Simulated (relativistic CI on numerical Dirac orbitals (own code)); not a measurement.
Level scheme of Lv¹⁰¹⁺

Calculated at this level of theory: Dirac-Coulomb-Breit CI, KLI orbitals optimised for each configuration, QED by a radiative potential, unscaled Slater integrals (own radial code, finite nucleus).

Configurations in the expansion (outside the closed core [Ne]): 3s²3p³, 3s²3p²3d, 3s3p⁴, 3s²3p3d², 3p⁵, 3s3p³3d, 3p³3d², 3s3p²3d², 3p⁴3d, 3s²3p3d4s, 3s²3p²4s, 3s²3p3d4p, 3s²3p²4p, 3s3p²3d4s, 3s²3p²4d, 3s²3p²4f. Levels of other configurations are missing.

The lowest level is 3s²3p³ ²P°3/2, with 50 % of that term; Hund's rules for 3s²3p³ give ⁴S° with J = 3/2, of which the calculation keeps J, while another term leads.

```tsv
No.	Configuration	Term	J	E (Ry)	%	Landé g	jj configuration (%)
1	3s²3p³	²P°	3/2	0.000	50	1.299	3p3/2 (100)
2	3p²(1S)3d	²D	3/2	30.282	44	0.760	3p1/2^2 3d3/2 (100)
3	3p²(1S)3d	²D	5/2	78.984	37	1.167	3p1/2^2 3d5/2 (100)
4	3s²3p³	⁴S°	3/2	268.029	55	1.434	3p1/2 3p3/2^2 (100)
5	3s²3p³	²D°	5/2	269.195	100	1.158	3p1/2 3p3/2^2 (100)
6	3s²3p³	²P°	1/2	271.411	100	0.606	3p1/2 3p3/2^2 (100)
7	3s3p⁴(3P)	⁴P	5/2	293.238	63	1.407	3s 3p3/2^2 (94)
8	3s3p⁴(3P)	²P	3/2	296.207	26	1.098	3p1/2 3p3/2 3d3/2 (52)
9	3s3p⁴(1S)	²S	1/2	297.129	46	1.612	3s 3p3/2^2 (69)
10	3p²(3P)3d	⁴F	5/2	297.399	46	0.945	3p1/2 3p3/2 3d3/2 (98)
11	3p²(3P)3d	⁴D	1/2	298.156	67	0.479	3p1/2 3p3/2 3d3/2 (88)
12	3p²(3P)3d	⁴D	3/2	298.237	24	0.903	3p1/2 3p3/2 3d3/2 (81)
13	3p²(1D)3d	²G	7/2	298.750	58	0.974	3p1/2 3p3/2 3d3/2 (100)
14	3p²(3P)3d	²D	5/2	303.681	38	1.112	3p1/2 3p3/2 3d3/2 (96)
15	3p²(1D)3d	²P	1/2	305.649	35	1.652	3p1/2 3p3/2 3d3/2 (81)
16	3p²(1D)3d	²D	3/2	306.165	26	1.168	3p1/2 3p3/2 3d3/2 (67)
17	3s3p³(2P°)<3P°>3d	⁴D°	5/2	323.041	29	1.200	3s 3p3/2 3d3/2 (98)
18	3s3p³(2P°)<3P°>3d	⁴D°	3/2	323.238	30	1.172	3s 3p3/2 3d3/2 (97)
19	3s3p³(2P°)<3P°>3d	⁴P°	1/2	323.720	47	2.176	3s 3p3/2 3d3/2 (99)
20	3s3p³(2P°)<3P°>3d	²F°	7/2	324.534	29	1.171	3s 3p3/2 3d3/2 (99)
21	3s3p³(2P°)<1P°>3d	²D°	3/2	326.592	30	1.000	3s 3p3/2 3d3/2 (82)
22	3p3d²(3F)	⁴G°	5/2	326.940	26	0.805	3p1/2 3d3/2^2 (52)
23	3s3p³(4S°)<3S°>3d	⁴D°	1/2	328.317	37	0.528	3s 3p3/2 3d3/2 (82)
24	3p3d²(3F)	⁴G°	5/2	330.573	23	0.835	3s 3p3/2 3d3/2 (54)
25	3p3d²(1S)	²P°	1/2	336.336	42	0.609	3p1/2 3d3/2^2 (81)
26	3p3d²(3F)	²D°	3/2	337.387	35	0.798	3p1/2 3d3/2^2 (80)
27	3p²(3P)3d	⁴D	7/2	344.409	49	1.281	3p1/2 3p3/2 3d5/2 (100)
28	3p²(1D)3d	²G	9/2	345.798	66	1.148	3p1/2 3p3/2 3d5/2 (100)
29	3p²(3P)3d	²P	3/2	346.267	49	1.292	3p1/2 3p3/2 3d5/2 (100)
30	3p²(3P)3d	²F	5/2	346.735	41	1.071	3p1/2 3p3/2 3d5/2 (100)
31	3p²(3P)3d	⁴P	5/2	348.557	43	1.280	3p1/2 3p3/2 3d5/2 (99)
32	3p²(1D)3d	²F	7/2	349.156	70	1.114	3p1/2 3p3/2 3d5/2 (100)
33	3p²(3P)3d	²D	3/2	350.434	59	0.915	3p1/2 3p3/2 3d5/2 (100)
34	3p²(3P)3d	²P	1/2	350.629	54	1.212	3p1/2 3p3/2 3d5/2 (99)
35	3s3p²(1S)<2S>3d²(3F)	⁴F	3/2	354.163	44	0.503	3s 3p1/2^2 3d3/2^2 (100)
36	3s3p²(1S)<2S>3d²(3F)	⁴F	5/2	355.604	21	1.006	3s 3p1/2^2 3d3/2^2 (100)
37	3s3p²(3P)<4P>3d²(1S)	⁴P	1/2	358.662	41	2.018	3s 3p1/2^2 3d3/2^2 (100)
38	3s3p³(2P°)<3P°>3d	⁴F°	9/2	369.503	52	1.298	3s 3p3/2 3d5/2 (99)
39	3s3p³(2P°)<3P°>3d	²D°	5/2	372.079	30	1.327	3s 3p3/2 3d5/2 (97)
40	3s3p³(2P°)<3P°>3d	⁴D°	7/2	373.029	36	1.255	3s 3p3/2 3d5/2 (96)
41	3s3p³(2P°)<3P°>3d	²D°	3/2	373.745	36	1.089	3s 3p3/2 3d5/2 (95)
42	3s3p³(2P°)<1P°>3d	²F°	7/2	374.631	29	1.150	3s 3p3/2 3d5/2 (82)
43	3p3d²(3F)	⁴F°	5/2	376.201	21	1.083	3p1/2 3d3/2 3d5/2 (56)
44	3p3d²(3F)	⁴G°	7/2	376.565	48	0.998	3p1/2 3d3/2 3d5/2 (95)
45	3s3p³(2P°)<3P°>3d	²P°	1/2	376.652	46	0.830	3s 3p3/2 3d5/2 (91)
46	3s3p³(2P°)<1P°>3d	²P°	3/2	376.819	28	1.324	3s 3p3/2 3d5/2 (81)
47	3p3d²(3P)	²D°	5/2	377.432	17	1.034	3p1/2 3d3/2 3d5/2 (67)
48	3p3d²(3P)	⁴D°	3/2	377.894	43	1.112	3p1/2 3d3/2 3d5/2 (97)
49	3p3d²(1G)	²H°	9/2	378.143	57	0.974	3p1/2 3d3/2 3d5/2 (99)
50	3p3d²(3P)	⁴P°	1/2	378.460	45	1.674	3p1/2 3d3/2 3d5/2 (91)
51	3p3d²(3F)	²D°	5/2	384.239	21	1.122	3p1/2 3d3/2 3d5/2 (73)
52	3p3d²(1G)	²F°	7/2	384.414	42	1.083	3p1/2 3d3/2 3d5/2 (83)
53	3p3d²(3P)	²P°	3/2	385.486	28	1.286	3p1/2 3d3/2 3d5/2 (79)
54	3s3p²(1S)<2S>3d²(3F)	⁴F	7/2	402.327	30	1.172	3s 3p1/2^2 3d3/2 3d5/2 (100)
55	3s3p²(1S)<2S>3d²(3F)	⁴F	5/2	402.738	25	1.147	3s 3p1/2^2 3d3/2 3d5/2 (100)
56	3s3p²(1S)<2S>3d²(3P)	⁴P	3/2	403.768	30	1.513	3s 3p1/2^2 3d3/2 3d5/2 (100)
57	3s3p²(1S)<2S>3d²(1G)	²G	9/2	404.473	32	1.126	3s 3p1/2^2 3d3/2 3d5/2 (100)
58	3s3p²(1S)<2S>3d²(3F)	²F	5/2	405.139	26	1.070	3s 3p1/2^2 3d3/2 3d5/2 (100)
59	3s3p²(1S)<2S>3d²(1G)	²G	7/2	405.798	35	0.919	3s 3p1/2^2 3d3/2 3d5/2 (100)
60	3s3p²(1S)<2S>3d²(3P)	²P	3/2	406.384	23	1.087	3s 3p1/2^2 3d3/2 3d5/2 (100)
61	3s3p²(1S)<2S>3d²(3P)	²P	1/2	407.214	34	1.286	3s 3p1/2^2 3d3/2 3d5/2 (100)
62	3p3d²(3F)	⁴D°	7/2	425.827	41	1.223	3p1/2 3d5/2^2 (99)
63	3p3d²(3F)	²G°	9/2	426.402	39	1.101	3p1/2 3d5/2^2 (100)
64	3p3d²(1D)	²P°	3/2	427.399	30	1.283	3p1/2 3d5/2^2 (99)
65	3p3d²(1D)	²F°	5/2	427.720	39	1.057	3p1/2 3d5/2^2 (100)
66	3p3d²(1S)	²P°	1/2	431.036	70	0.608	3p1/2 3d5/2^2 (100)
67	3s3p²(1S)<2S>3d²(3F)	⁴F	9/2	450.937	36	1.249	3s 3p1/2^2 3d5/2^2 (100)
68	3s3p²(1S)<2S>3d²(3P)	⁴P	5/2	453.058	23	1.320	3s 3p1/2^2 3d5/2^2 (100)
69	3s3p²(1S)<2S>3d²(3F)	²F	7/2	454.095	27	1.075	3s 3p1/2^2 3d5/2^2 (100)
70	3s3p²(1S)<2S>3d²(1D)	²D	3/2	454.877	28	1.025	3s 3p1/2^2 3d5/2^2 (100)
```

Energies count from the lowest computed level; ° marks odd parity. Percentages are summed over parent terms; the parents shown are those of the largest component, closed shells are left out there, and <> holds an intermediate term. Filled j subshells are mostly left out of the jj labels.

The mean weight of the leading LS term, summed over parents, in these 70 levels is 40 %, and that of the leading jj configuration (from the same eigenvectors) 92 %, so jj coupling describes them better and the LS labels are nominal.

At this charge energies of transitions that change n are usually good to better than 1 %, and those within a shell (Δn = 0) to a few per cent.

LS names give the leading component of a level, which can be under half, so a name can repeat, a term be missing and a line seem to break the LS rules.

Cost: the run behind this took 1.1 s of wall time on one thread (processor not recorded).
